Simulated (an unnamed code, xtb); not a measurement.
One start relaxed at several levels (xtb for GFN2-xTB, else the unnamed code in def2-TZVP; the unnamed code runs restricted): C3H12Si2 (intended: SMILES CC(C)([SiH3])[SiH3]), all coordinates scaled by 1.20.

```xyz
17

C      1.5748     0.7507     0.8362
C      0.1508    -0.0239    -0.0359
C      0.7484    -1.1188    -1.3896
Si    -1.0720    -1.2295     1.4305
Si    -1.1797     1.5862    -0.8942
H      2.3656    -0.1847     1.3641
H      1.1519     1.5468     1.8199
H      2.3020     1.4806    -0.0109
H     -0.2767    -1.6854    -2.0284
H      1.5248    -2.0869    -0.9006
H      1.4612    -0.4216    -2.2756
H     -0.0677    -2.5023     2.1267
H     -1.6582    -0.1761     2.7195
H     -2.4461    -1.9587     0.5971
H     -1.7653     2.6258     0.4059
H     -0.2610     2.5543    -2.0484
H     -2.5532     0.8433    -1.7164
```
Charge 0, spin multiplicity 1.

Bonds are judged by distance (1.2 times the sum of covalent radii, 1.32 for bridging hydrogen, 1.5 where pieces are held stiffly; atoms across a flat four-ring of two O, N, S or halogen bridges, and doubly bridged s-block atoms, are not joined).

```csv
level,first stationary point,lowering from it (kcal/mol),final structure,point group,C–C bonds (Å),C–Si bonds (Å),C–H bonds (Å),lowest mode (cm⁻¹),"rough cost (core-s, shared machine)"
GFN2-xTB,minimum,0.0,same bonds,C2v,1.531,1.912,1.089 to 1.091,129,-
PBE,minimum,0.0,same bonds,C2v,1.545,1.899,1.101 to 1.103,104,300
PBE0,minimum,0.0,same bonds,C2v,(withheld),(withheld),(withheld),(withheld),500
```

### Question
Estimate the withheld PBE0 entries.

### Answer

- PBE0, C–C bonds (Å): 1.536
- PBE0, C–Si bonds (Å): 1.885
- PBE0, C–H bonds (Å): 1.094 to 1.096
- PBE0, lowest mode (cm⁻¹): 106

PBE: Another start of this set ends 27.9 kcal/mol lower at this level (C[Si](C)(C)[SiH3]; C3v).
PBE0: Another start of this set ends 27.2 kcal/mol lower at this level (C[Si](C)(C)[SiH3]; C3v).
